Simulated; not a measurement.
Start from `C[O][Sn]([NH2])([F])[F]` and change one atom or group to get `[NH2][Sn]([F])([F])[SeH]`.

PBE0-D4/def2-TZVP geometries, multiplicity 1. Each molecule was computed in one conformer, which needn't be the lowest.

Elements past krypton have def2 core potentials. Scalar relativity is left out up to krypton.

| property | `C[O][Sn]([NH2])([F])[F]` |
| --- | --- |
| ideal-gas entropy at 298 K and 1 bar (rigid rotor, harmonic PBE0-D4/def2-TZVP) / J/(mol·K) | 419 |
| HOMO–LUMO gap (PBE/def2-TZVPP) / eV | 4.00 |
| HOMO energy (PBE/def2-TZVPP) / eV | -6.86 |
| LUMO energy (ωB97M-V/def2-TZVPP) / eV | 0.14 |
| HOMO–LUMO gap (B3LYP/def2-TZVPP) / eV | 6.01 |
| HOMO–LUMO gap (ωB97M-V/def2-TZVPP) / eV | 11.05 |

**Question.** What does the change do to each property? (An estimate is asked.)

**Answer.** Computed: 
```json
{"property": "ideal-gas entropy at 298 K and 1 bar (rigid rotor, harmonic PBE0-D4/def2-TZVP) / J/(mol·K)", "`[NH2][Sn]([F])([F])[SeH]`": "401", "shift": "-18"}
{"property": "HOMO–LUMO gap (PBE/def2-TZVPP) / eV", "`[NH2][Sn]([F])([F])[SeH]`": "3.74", "shift": "-0.26"}
{"property": "HOMO energy (PBE/def2-TZVPP) / eV", "`[NH2][Sn]([F])([F])[SeH]`": "-6.71", "shift": "0.15"}
{"property": "LUMO energy (ωB97M-V/def2-TZVPP) / eV", "`[NH2][Sn]([F])([F])[SeH]`": "-0.10", "shift": "-0.24"}
{"property": "HOMO–LUMO gap (B3LYP/def2-TZVPP) / eV", "`[NH2][Sn]([F])([F])[SeH]`": "5.30", "shift": "-0.71"}
{"property": "HOMO–LUMO gap (ωB97M-V/def2-TZVPP) / eV", "`[NH2][Sn]([F])([F])[SeH]`": "10.03", "shift": "-1.02"}
```

With PBE0 the HOMO rises by 0.54 eV and the LUMO falls by 0.20 eV, so the gap narrows by about 0.74 eV. PBE moves the HOMO by 0.15 eV and ωB97M-V by 0.79 eV. The zero-point energy changes by -88.2 kJ/mol with -9 modes. Modes under 60 cm⁻¹, often nearly free rotors, make the harmonic entropy too high.

B3LYP here is the variant with VWN-RPA as its local correlation; programs differ in this.

Spin–orbit coupling is left out; it splits and shifts lone-pair levels of the heavy atoms by tenths of an eV.

Positive LUMOs are unbound, so they and the gaps depend on the basis.

Wall times of runs on species here (8 to 11 atoms): PBE0-D4/def2-TZVPP single point (2 runs), 1.2 to 5.5 s each on 2 to 4 threads; B97M-V/def2-TZVPP single point (2 runs), 2.9 to 15 s each on 2 to 4 threads; wB97M-V/def2-TZVPP single point (2 runs), 4.3 to 19 s each on 2 to 4 threads; PBE0-D4/def2-TZVP relaxation (2 runs), 15 to 48 s each on 2 to 4 threads, plus one NVIDIA H100 GPU for one of the runs; PBE0-D4/def2-TZVP vibrational analysis (2 runs), 58 to 98 s each on 2 to 4 threads, plus one NVIDIA H100 GPU for one of the runs. The processor was AMD EPYC 9R45 (where recorded). Some hosts and some GPUs were shared, so the times are rough. The program was a development build.
